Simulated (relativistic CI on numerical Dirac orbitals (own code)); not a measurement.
# Db26+: q coefficients and field-shift factors

Calculated at this level of theory: Dirac-Coulomb-Breit CI, orbitals from a KLI potential per configuration, derivatives by finite differences, unscaled Slater integrals, QED left out (own radial code, finite nucleus).

CI space (outside the closed core [Kr] 4d10 4f14 5s2): 5p6 5d10 5f, 5p6 5d10 6p, 5p6 5d9 5f2, 5p6 5d9 6s2, 5p6 5d10 6d, 5p6 5d9 5f 6s, 5p6 5d9 6s 6p, 5p5 5d10 5f2. Levels of other configurations are missing.

With x = (α/α₀)² − 1 an excitation energy changes as ω = ω₀ + qx; K = 2q/ω₀ is the relative enhancement. Terms are leading LS components, so labels can repeat. The field-shift factor is F = δν/δ⟨r²⟩ for the transition from the lowest level.

Lowest level 5p6 5d10 5f 2F°_5/2.

| Level | ω₀ (cm⁻¹) | q (cm⁻¹) | K | F (GHz/fm²) |
| --- | --- | --- | --- | --- |
| 5p6 5d10 5f 2F°_7/2 | 42505 | 35790 | 1.68 | 17.1 |
| 5p6 5d10 6p 2P°_1/2 | 347737 | -886700 | -5.1 | 996 |
| 5p6 5d10 6p 2P°_3/2 | 780262 | -194100 | -0.497 | 168 |
| 5p6 5d10 6d 2D_3/2 | 1293156 | -164500 | -0.254 | 164 |
| 5p6 5d9 5f2 4F_3/2 | 1321298 | -5689 | -0.00861 | 153 |
| 5p6 5d9 5f2 4F_5/2 | 1322116 | -9907 | -0.015 | 156 |
| 5p6 5d9 5f 6s 4P°_1/2 | 1335623 | -999600 | -1.5 | 5310 |
| 5p6 5d9 5f2 4G_7/2 | 1336191 | -7347 | -0.011 | 154 |
| 5p6 5d9 5f2 2K_13/2 | 1351257 | -12050 | -0.0178 | 153 |
| 5p6 5d9 5f 6s 4P°_3/2 | 1352255 | -994700 | -1.47 | 5310 |
| 5p6 5d9 5f2 4G_5/2 | 1353962 | -14830 | -0.0219 | 188 |
| 5p6 5d9 5f2 4H_9/2 | 1355192 | -9078 | -0.0134 | 154 |
| 5p6 5d9 5f2 4F_7/2 | 1360611 | 22550 | 0.0332 | 167 |

At this charge transitions that keep the count of f electrons are usually good to a few per cent. Terms inside the open d or f shell come out 10 to 20 % too wide with unscaled integrals. Levels that differ in their count of f electrons can be misplaced by several ten thousand cm⁻¹, since the correlation energy of f electrons is missing or only estimated; rates across such gaps can be off by orders of magnitude.
